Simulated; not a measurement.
Harmonic frequencies (cm⁻¹) at PBE0-D4/def2-TZVP from the program: 81, 90, 142, 174, 191, 274, 368, 426, 587, 619, 677, 723, 753, 876, 887, 888, 936, 991, 1067, 1144, 1176, 1269, 1334, 1447, 1456, 1458, 1485, 1487, 1557, 2177, 2181, 2572, 3036, 3044, 3092, 3123, 3133, 3151, 3596.

Each molecule was computed in one conformer, which needn't be the lowest.

Which molecule is it?
A. `CB[SiH](C)N`
B. `CNB[SiH2]C`
C. `BN([SiH3])CC`
D. `CBN(C)[SiH3]`

B.

Wall-clock times of runs on species here: PBE0-D4/def2-TZVP vibrational analysis (4 runs), 2.9 to 7.2 min each. They ran on 4 threads of various AMD EPYC, Arm Neoverse and Intel Xeon processors. Shared hosts; development build.
